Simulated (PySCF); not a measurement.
Compound: C5H10N2OSi.
Structure used (PBE0-D3(BJ)/def2-SVP), in Å, numbered top down from 1:
```
atom  x, y, z in Å
C1     3.0680    0.6012   -0.4498
C2     1.7243    0.0260   -0.8243
O3     1.3072   -0.8796    0.1796
Si4   -0.1673   -1.6159    0.2321
N5    -1.4635   -0.4050    0.1994
C6    -1.7618    0.5334    1.1721
C7    -2.7838    1.2945    0.6669
N8    -3.1281    0.8607   -0.5864
C9    -2.3320   -0.1421   -0.8353
H10    3.4122    1.3104   -1.2171
H11    3.8167   -0.1987   -0.3505
H12    3.0032    1.1315    0.5117
H13    1.7868   -0.4965   -1.7978
H14    0.9784    0.8344   -0.9378
H15   -0.4365   -2.4649   -0.9617
H16   -0.2155   -2.3541    1.5142
H17   -1.2264    0.5733    2.1183
H18   -3.2926    2.1319    1.1433
H19   -2.3268   -0.7368   -1.7502
```

Method used: PySCF 2.14.0, PBE0-D3(BJ)/def2-SVP geometry optimisation, gas phase.

Take the most abundant isotopes and a rigid rotor. The values belong to one conformer with, in the numbering `[CH3:1][CH2:2][O:3][SiH2:4][n:5]1[cH:6][cH:7][n:8][cH:9]1`, C1–C2–O3–Si4 174°, C2–O3–Si4–N5 -56°, O3–Si4–N5–C6 -66°.

Task: What are A, B and C (MHz)?

Result: Ia = 191.86, Ib = 643.55, Ic = 712.90 u·Å²; 505379 MHz·u·Å²/I gives A = 2634, B = 785.3, C = 708.9 MHz.

Task: Classify the top.

Result: A near-prolate asymmetric top; Ray's κ = -0.921.

Task: Is it planar, by Δ = Ic − Ia − Ib?

Result: Not planar: Δ = Ic − Ia − Ib = -122.51 u·Å². For a rigid frame Δ = −2 Σ m c², so Σ m c² = 61.25 u·Å² lies off the ab plane: 17.25 from hydrogen and 44.01 from heavier atoms. The atom farthest from that plane is 2.11 Å away.

Task: List the rotational levels J(Ka,Kc) to J = 3 (MHz).

Result: Above 0(0,0):
J = 1: 1(0,1) 1494, 1(1,1) 3343, 1(1,0) 3419
J = 2: 2(0,2) 4480, 2(1,2) 6255, 2(1,1) 6484, 2(2,1) 12031, 2(2,0) 12033
J = 3: 3(0,3) 8954, 3(1,3) 10622, 3(1,2) 11080, 3(2,2) 16513, 3(2,1) 16525, 3(3,1) 25950, 3(3,0) 25950
Those of J = 1 are B + C, A + C and A + B.

Task: Which types of transition are allowed, and where do some lines up to J = 3 fall?

Result: The dipole components are |μa| = 2.82 D, |μb| = 0.71 D, |μc| = 0.34 D. Intensities carry the squares of the components, which stand as 1.00 : 0.06 : 0.01 (a : b : c). Some lines, for components of 0.1 D or more:

| type | branch | J(Ka,Kc) | MHz | lower level (cm⁻¹) |
| --- | --- | --- | --- | --- |
| a | Q | 3(1,2) ← 3(1,3) | 458 | 0.354 |
| b | R | 2(0,2) ← 1(1,1) | 1137 | 0.112 |
| c | Q | 2(1,2) ← 2(0,2) | 1775 | 0.149 |
| c | Q | 1(1,1) ← 1(0,1) | 1849 | 0.050 |
| b | Q | 1(1,0) ← 1(0,1) | 1925 | 0.050 |
| b | Q | 2(1,1) ← 2(0,2) | 2004 | 0.149 |
| a | R | 2(1,1) ← 1(1,0) | 3065 | 0.114 |
| b | R | 1(1,1) ← 0(0,0) | 3343 | 0.000 |
| c | R | 1(1,0) ← 0(0,0) | 3419 | 0.000 |
| a | R | 3(0,3) ← 2(0,2) | 4473 | 0.149 |
| a | R | 3(2,2) ← 2(2,1) | 4483 | 0.401 |
| a | R | 3(1,2) ← 2(1,1) | 4596 | 0.216 |
| c | R | 2(1,1) ← 1(0,1) | 4990 | 0.050 |
| c | Q | 3(2,2) ← 3(1,2) | 5433 | 0.370 |
| b | Q | 3(2,1) ← 3(1,2) | 5445 | 0.370 |
| b | Q | 2(2,0) ← 2(1,1) | 5549 | 0.216 |
| b | R | 2(2,1) ← 1(1,0) | 8611 | 0.114 |
| c | Q | 3(3,1) ← 3(2,1) | 9425 | 0.551 |
| b | Q | 3(3,0) ← 3(2,1) | 9425 | 0.551 |
| c | R | 3(2,2) ← 2(1,2) | 10258 | 0.209 |
| b | R | 3(2,1) ← 2(1,2) | 10270 | 0.209 |

Task: Estimate the classical rotational partition function at 25 K, 100 K and 298.15 K.

Result: Point group C1, symmetry number σ = 1; q = (√π/σ)·√((kT/h)³/(ABC)), k/h = 20836.6 MHz/K: 17400 at 25 K, 139000 at 100 K, 717000 at 298.15 K.

No frequency check. No vibrational averaging or centrifugal distortion is included, and the geometry carries the error of its method. A rigid rotor knows nothing of internal rotation, which can split or shift real lines. Quadrupole hyperfine structure (14N) is left out.

Time and hardware: the PBE0-D3(BJ)/def2-SVP geometry optimisation behind this (19 atoms in its input) needed 7.2 min of wall time on one thread of AMD EPYC, with a peak memory of 0.77 GiB. The host was shared with other jobs.
